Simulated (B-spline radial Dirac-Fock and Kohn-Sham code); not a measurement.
## Form factor and incoherent scattering function of Rn⁵⁴⁺

System: radon as Rn⁵⁴⁺, configuration [Ar] 3d10 4s2 4p2.

The run's input, task.json:

```json
{"items": [{
  "Z": 86,
  "q": 54,
  "cfg": [[1, 0, 2], [2, 0, 2], [2, 1, 6], [3, 0, 2], [3, 1, 6], [3, 2, 10], [4, 0, 2], [4, 1, 2]],
  "A": 222,
  "rrms": 5.6915,
  "do": ["scatter"],
  "s": [0.0, 0.08, 0.11, 0.13, 0.16, 0.2, 0.25, 0.31, 0.38, 0.48, 0.59, 0.73, 0.91, 1.13, 1.4, 1.73, 2.15, 2.67, 3.31, 4.11, 5.09, 6.32, 7.83],
  "pz": [0, 0.1, 0.14, 0.19, 0.27, 0.38, 0.53, 0.74, 1.0, 1.4, 2.0, 2.8, 3.9, 5.5, 7.7, 11.0, 15.0, 21.0, 29.0, 41.0, 57.0],
  "hv_scatter": [2000, 5000, 20000, 30000, 50000, 100000, 200000, 500000]
}]}
```

Run with: `python xray_run.py task.json out`

The computed values come from an atomic code on a B-spline grid: Dirac-Fock densities. f₀ is the Fourier transform of the spherical electron density, S the Waller-Hartree incoherent function, and s = sin θ/λ.

| s (Å⁻¹) | f₀ | S |
| --- | --- | --- |
| 0 | 32.000 | 0.000 |
| 0.08 | 31.953 | 0.050 |
| 0.11 | 31.912 | 0.095 |
| 0.13 | 31.877 | 0.132 |
| 0.16 | 31.814 | 0.199 |
| 0.2 | 31.710 | 0.310 |
| 0.25 | 31.548 | 0.479 |
| 0.31 | 31.311 | 0.727 |
| 0.38 | 30.975 | 1.070 |
| 0.48 | 30.395 | 1.649 |
| 0.59 | 29.635 | 2.381 |
| 0.73 | 28.515 | 3.405 |
| 0.91 | 26.895 | 4.789 |
| 1.13 | 24.768 | 6.464 |
| 1.4 | 22.140 | 8.387 |
| 1.73 | 19.146 | 10.512 |
| 2.15 | 15.871 | 12.918 |
| 2.67 | 12.614 | 15.495 |
| 3.31 | 9.590 | 18.154 |
| 4.11 | 7.101 | 20.875 |
| 5.09 | 5.508 | 23.440 |
| 6.32 | 4.531 | 25.701 |
| 7.83 | 3.625 | 27.545 |

f₀ starts at the number of electrons, 32, and has fallen to half at s ≈ 2.13 Å⁻¹. The sum of ⟨r²⟩ over the electrons is 0.9938 bohr².
